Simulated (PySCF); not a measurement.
Job file and geometry (Å, from GFN2-xTB) of an NMR shielding run on `C=C[CH2][Ge@H]([SiH3])[SiH2]F`, C₃H₁₁FGeSi₂, GIAO PBE0/pcSseg-1 NMR shielding, non-relativistic, gas phase in PySCF; density fitting, a coarse starting grid and PySCF grid level 2 are the driver's defaults:

```
$ OMP_NUM_THREADS=1 python probes_run.py task.json out

{"job": {"kind": "nmr", "xc": "PBE0", "basis": "pcSseg-1"}, "charge": 0, "multiplicity": 1}
C      2.845044    -0.014369    -1.131573
C      1.712362    -0.670470    -0.944460
C      0.996468    -0.763876     0.349922
Ge    -0.566082     0.508930     0.402518
Si    -1.649444     0.312375     2.494238
Si    -1.734206     0.398749    -1.629410
F     -2.515041    -1.017016    -1.624740
H      3.345920     0.486786    -0.318885
H      3.319660     0.043347    -2.096215
H      1.230938    -1.164727    -1.780691
H      0.617475    -1.777200     0.498930
H      1.667626    -0.527967     1.177028
H      0.130124     1.871753     0.355287
H     -2.333354    -0.978548     2.591591
H     -2.643196     1.372388     2.675076
H     -0.682758     0.397448     3.591967
H     -2.814055     1.369083    -1.773667
H     -0.936239     0.339637    -2.848573
```

Q: Write the output of this run.

A: 
```
coarse grid: 68272 points
cycle   1  E = -2875.6703442778  dE = -3.048e-01  |g| = 1.035e+00  |ddm| = 3.882e+00
cycle   2  E = -2875.5602526857  dE =  1.101e-01  |g| = 1.281e+00  |ddm| = 1.520e+00
cycle   3  E = -2875.7798809615  dE = -2.196e-01  |g| = 1.657e-01  |ddm| = 1.061e+00
cycle   4  E = -2875.7837657461  dE = -3.885e-03  |g| = 5.573e-02  |ddm| = 1.495e-01
cycle   5  E = -2875.7841258710  dE = -3.601e-04  |g| = 9.100e-03  |ddm| = 4.359e-02
cycle   6  E = -2875.7841455777  dE = -1.971e-05  |g| = 1.940e-03  |ddm| = 1.386e-02
cycle   7  E = -2875.7841466122  dE = -1.034e-06  |g| = 7.579e-04  |ddm| = 2.983e-03
final grid: 141216 points
cycle   8  E = -2875.7840985474  dE =  1.127e-07  |g| = 1.147e-03  |ddm| = 2.313e-03
cycle   9  E = -2875.7840979753  dE =  5.721e-07  |g| = 1.885e-03  |ddm| = 2.222e-03
cycle  10  E = -2875.7840988707  dE = -8.954e-07  |g| = 1.476e-04  |ddm| = 1.440e-03
cycle  11  E = -2875.7840988763  dE = -5.562e-09  |g| = 1.265e-05  |ddm| = 1.328e-04
cycle  12  E = -2875.7840988763  dE = -4.047e-11  |g| = 3.773e-06  |ddm| = 1.739e-05
converged SCF energy = -2875.7840988763

GIAO shielding tensors (ppm)
atom      isotropic    diamagn.    paramagn.     s11        s22        s33       span
  0 C       66.793     253.752    -186.959    -45.000     88.187    157.193    202.193
  1 C       40.903     258.025    -217.122    -83.426     45.941    160.195    243.622
  2 C      162.959     252.256     -89.296    143.286    157.295    188.297     45.010
  3 Ge    1592.216    2763.182   -1170.966   1479.814   1563.874   1732.961    253.146
  4 Si     457.442     880.400    -422.958    440.809    455.659    475.858     35.049
  5 Si     332.560     877.608    -545.048    239.433    321.063    437.185    197.752
  6 F      424.716     468.960     -44.245    366.412    445.444    462.292     95.879
  7 H       26.391      31.955      -5.564     22.559     25.363     31.252      8.693
  8 H       26.483      29.219      -2.736     23.276     25.333     30.840      7.564
  9 H       25.226      32.777      -7.551     22.815     23.744     29.120      6.305
 10 H       29.633      32.756      -3.123     25.082     28.338     35.478     10.396
 11 H       29.604      33.849      -4.245     24.713     28.643     35.457     10.744
 12 H       28.457      32.901      -4.444     22.209     23.876     39.287     17.078
 13 H       27.969      28.580      -0.611     24.005     25.978     33.924      9.918
 14 H       27.993      28.340      -0.347     23.994     25.423     34.561     10.568
 15 H       28.005      28.757      -0.752     23.916     26.124     33.976     10.061
 16 H       25.928      27.981      -2.053     22.123     24.648     31.012      8.889
 17 H       25.705      28.821      -3.116     22.323     24.664     30.127      7.804
```

Relativistic effects, spin–orbit coupling among them, are left out; they matter for Ge and for the light atoms bonded to it.

Size and cost of the density-fitted run: 212 basis functions, 78 s wall time on 1 thread of an Arm Neoverse N1, shared host; peak memory 1.1 GiB.
